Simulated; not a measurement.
Saddle point of C₂H₈BNS, closed shell (C₂H₈BNS ([CH3][N]([CH3])[BH][SH]) → BHS ([BH][S]) + C₂H₇N (CNC) (still joined by a long B–N bond); bonds formed: N2–H6; bonds broken: S5–H6; bonds weakened to dative contacts: B1–N2), PBE0-D4/def2-TZVP structure:

| atom | x (Å) | y (Å) | z (Å) |
| --- | --- | --- | --- |
| B1 | -0.7487 | 1.0468 | 0.8174 |
| N2 | 0.1912 | 0.1044 | 0.0654 |
| C3 | 0.2105 | -1.2614 | 0.5670 |
| C4 | 0.0908 | 0.1770 | -1.3845 |
| S5 | 0.3066 | 2.1958 | 1.5980 |
| H6 | 1.0059 | 1.0661 | 0.7237 |
| H7 | -1.9370 | 0.9229 | 0.8002 |
| H8 | 1.0345 | -1.8140 | 0.1080 |
| H9 | 0.3595 | -1.2497 | 1.6486 |
| H10 | -0.7267 | -1.7895 | 0.3499 |
| H11 | 0.1552 | 1.2198 | -1.7018 |
| H12 | 0.9142 | -0.3777 | -1.8420 |
| H13 | -0.8560 | -0.2407 | -1.7497 |

Energies are electronic, without zero-point energy. Barriers and step energies count from the start structure reached by relaxing down the imaginary mode; all methods use the PBE0-D4 structures, on which another method's saddle can fall below an end. Computed with an electronic-structure code (basis: def2-TZVPP, with def2-QZVPP for the basis limit); correlated methods freeze the cores. B3LYP uses VWN-RPA correlation. Extrapolation: Hartree–Fock as exp(−7.88 √X), correlation as X^−2.97.

```csv
method,barrier (eV),step energy (eV)
SPW92,?,0.910
PBE-D4,1.608,0.891
BLYP-D4,1.731,0.907
r2SCAN-D4,1.703,0.869
B97M-V,1.825,0.892
PBE0-D4,1.758,0.900
B3LYP-D4,1.852,0.921
r2SCAN0-D4,1.813,0.882
BHLYP-D4,2.043,0.938
CAM-B3LYP-D4,1.928,0.948
wB97X-V,1.896,0.916
wB97M-V,?,0.879
B2PLYP,1.840,0.876
PBE-QIDH,?,0.865
RPA on PBE,1.792,0.820
HF,2.361,0.937
MP2,1.728,0.791
CCSD,1.947,0.851
CCSD(T),1.832,0.816
```

**Question.** Fill in the withheld barriers. (Judge from chemistry; the value comes from the calculation.)

**Answer.** By the calculation: PBE-QIDH 1.816; wB97M-V 1.856; SPW92 1.517 eV. Each is the energy of the saddle less that of the start structure, by the same method.

For comparison, the barrier by CCSD(T) at an estimated basis limit (MP2 extrapolated from triple and quadruple zeta, plus CCSD(T) − MP2 in triple zeta) is 1.816 eV.

No T1 diagnostic of these runs exceeds 0.016.

Labels in which every atom is bracketed show which atoms are joined, not bond orders.

For scale, one of the runs: CCSD(T)/def2-TZVPP, 278 basis functions, launched by `dft run in.yaml --threads 8 --pin off --events-out ev --progress --plain --max-ram 19148MiB`. Hardware: 8 CPU threads of an AMD EPYC 9R45, shared host. Wall time 37 s; peak host memory 7.9 GiB.
